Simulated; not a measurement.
The berkelium anion Bk- inside a hard spherical wall (all orbitals vanish at R), configuration held at [Rn] 5f10 7s2 and not refilled when levels cross. Calculated with a radial shooting solver on a logarithmic mesh with Libxc functionals: scalar-relativistic Kohn-Sham, PBE, spin-polarised, spherical densities, point nucleus; open shells are filled with parallel spins first (spin-orbit coupling, left out, can overturn this in heavy ions). Eigenvalues in eV for spin up, with the zero of energy where the potential of the charges vanishes at infinity; a dash marks a level that is unbound or too diffuse for the functional's potential to be trusted. A positive occupied level is held by the wall or, in an anion where self-interaction has pushed it up, behind a barrier. The pressure on the wall is -dE/dV.

| R (bohr) | E (hartree) | kinetic (hartree) | e(6s) | e(6p) | e(7s) | e(5f) | e(7p, empty) | e(6d, empty) | pressure (GPa) |
|---|---|---|---|---|---|---|---|---|---|
| 12 | -32077.4956 | 38747.554 | -48.143 | -17.600 | 0.702 | 2.791 | 2.842 | 3.644 | 0.107 |
| 10 | -32077.4782 | 38747.561 | -46.888 | -16.426 | 1.360 | 4.039 | 3.786 | 4.568 | 0.288 |
| 8 | -32077.4351 | 38747.691 | -45.258 | -14.877 | 2.529 | 5.645 | 5.711 | 6.091 | 1.34 |
| 7 | -32077.3833 | 38747.865 | -44.078 | -13.759 | 3.648 | 6.811 | 7.596 | 7.342 | 3.43 |
| 6 | -32077.2754 | 38748.233 | -42.394 | -12.191 | 5.635 | 8.488 | 10.931 | 9.257 | 10.2 |
| 4 | -32076.2253 | 38752.240 | -34.472 | -4.997 | 19.886 | 16.757 | 33.228 | 19.445 | 208 |
| 3.5 | -32075.1655 | 38756.493 | -29.478 | -0.197 | 31.527 | 22.290 | 49.818 | 26.508 | 584 |
| 2 | -32047.4489 | 38855.503 | 34.036 | 76.992 | 226.10 | 89.653 | 285.76 | 134.79 | 38700 |

Timing: 8 timed runs behind this needed 0.43 to 0.69 s of wall time each (median 0.51 s), on one thread (processor not recorded).
